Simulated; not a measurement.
Reactions of C₂H₇InS (`C[CH2][InH][SH]`).

Gas-phase electronic energies from the program, PBE0-D4/def2-TZVP geometries. CCSD(T)/CBS is the MP2 limit (def2-TZVPP, def2-QZVPP) plus CCSD(T) − MP2 in def2-TZVPP, frozen cores. This one scheme is used for every species, atoms too. For atomizations the MP2-based limit and the directly extrapolated one differ by several kJ/mol either way, and by 10 to 25 for some Ge, Se and Sn compounds, so smaller differences from it don't rank the levels. DFT in def2-TZVPP. Open shells (•) are unrestricted, without spin–orbit coupling. Spin–orbit coupling would lower the free atoms: a little for C, S; strongly for In. def2 core potentials past Kr. Bonds to Cd, Ga, Ge, In are less sure, by a few kJ/mol each and by 10 to 20 or more in all where they break to atoms, as the def2 sets lack core-valence functions. Scalar relativity is left out up to krypton. Each species was taken in one conformer, which may not be the lowest.

```csv
reaction,CCSD(T)/CBS(def2) (eV)
`C[CH2][InH][SH]` + `COCCS` → `[SH][InH][SH]` + `CCCCOC`,-1.29
`C[CH2][InH][SH]` + `[NH2][Ga]([NH2])[Cl]` → `C[NH][Ga]([NH2])[Cl]` + `[CH3][InH][SH]`,0.33
`C[CH2][InH][SH]` + `[F][Cd][F]` → `[F][InH][SH]` + `C[CH2][Cd][F]`,?
`C[CH2][InH][SH]` + H₂ → `[SH][InH2]` + `CC`,-0.40
`C[CH2][InH][SH]` + NH₃ → `C[CH2][InH][NH2]` + H₂S,0.89
`C[CH2][InH][SH]` → 2 C• + 7 H• + In• + S•,37.49
`C[CH2][InH][SH]` + `[CH3][GeH]([NH2])[OH]` → `C[CH2][InH][OH]` + `[CH3][GeH]([NH2])[SH]`,?
`C[CH2][InH][SH]` + H–F → `[F][InH][SH]` + `CC`,?
`C[CH2][InH][SH]` + H₂S → `[SH][InH][SH]` + `CC`,-1.21
`C[CH2][InH][SH]` + HCl → `C[CH2][InH][Cl]` + H₂S,-0.34
```

Task: Fill in the missing values. (Estimate.)

Result: the program gave: `C[CH2][InH][SH]` + `[F][Cd][F]` → `[F][InH][SH]` + `C[CH2][Cd][F]`: -0.52 eV; `C[CH2][InH][SH]` + `[CH3][GeH]([NH2])[OH]` → `C[CH2][InH][OH]` + `[CH3][GeH]([NH2])[SH]`: +0.56 eV; `C[CH2][InH][SH]` + H–F → `[F][InH][SH]` + `CC`: -0.91 eV.

Largest T1 diagnostic: 0.018, for `[F][Cd][F]`.

Wall times of runs on species here (2 to 18 atoms): PBE0-D4/def2-TZVPP single point (22 runs), 0.05 to 4.7 s each on 2 to 4 threads, plus one NVIDIA H100 GPU for one of the runs; PBE0-D4/def2-TZVP vibrational analysis (20 runs), 0.15 s to 2.9 min each on 2 to 4 threads. They ran on various AMD EPYC, Arm Neoverse and Intel Xeon processors (where recorded). Some hosts and some GPUs were shared, and the program was a development build.
